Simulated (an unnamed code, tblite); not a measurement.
Cost and result up the ladder for BMe2(k2-BH4) (C₂H₁₀B₂) (14 atoms). The state is a singlet with charge 0. Geometry: PBE0-D4/def2-SVP.

```xyz
14

B    -0.0412    0.0082   -0.0484
C    -1.5942    0.0364    0.2512
H    -2.0308    0.9856   -0.1020
H    -1.8504   -0.0832    1.3137
H    -2.1029   -0.7614   -0.3156
C     0.5132    0.1719   -1.5209
H     0.1734    1.1300   -1.9486
H     0.0971   -0.6156   -2.1715
H     1.6093    0.1337   -1.5966
B     1.1109   -0.2137    1.3049
H     0.6823   -0.3378    2.4250
H     2.2935   -0.2350    1.0703
H     0.6122    0.8719    0.7942
H     0.5276   -1.0909    0.5444
```

The unnamed code on 4 threads of AMD EPYC 7R43 on a shared host. Times are rough, summed over both states, and most runs start from the orbitals of an earlier one. PBE0-D4/def2-TZVP serves as the yardstick here, not as an exact answer. The other state is a doublet.

The xTB rows come from tblite.

Raw xTB energies of ions are shifted by several eV.

```json
{"level": "GFN2-xTB", "functions": "26"}
{"level": "GFN1-xTB", "functions": "36"}
{"level": "PBE-D4/def2-TZVP", "functions": "184", "wall time": "5 s"}
{"level": "PBE0-D4/def2-TZVP (with forces)", "functions": "184", "wall time": "6.1 s"}
{"level": "r2SCAN-D4/def2-TZVP", "functions": "184", "wall time": "8.1 s"}
```

(1) Estimate what each level gives for the vertical IE (eV).

Results:

(1) 
| level | vertical IE (eV) | difference from PBE0-D4/def2-TZVP (eV) |
| --- | --- | --- |
| GFN2-xTB | 13.74 | 2.82 |
| GFN1-xTB | 15.19 | 4.28 |
| PBE-D4/def2-TZVP | 10.48 | -0.44 |
| PBE0-D4/def2-TZVP (with forces) | 10.92 | 0.00 |
| r2SCAN-D4/def2-TZVP | 10.63 | -0.28 |
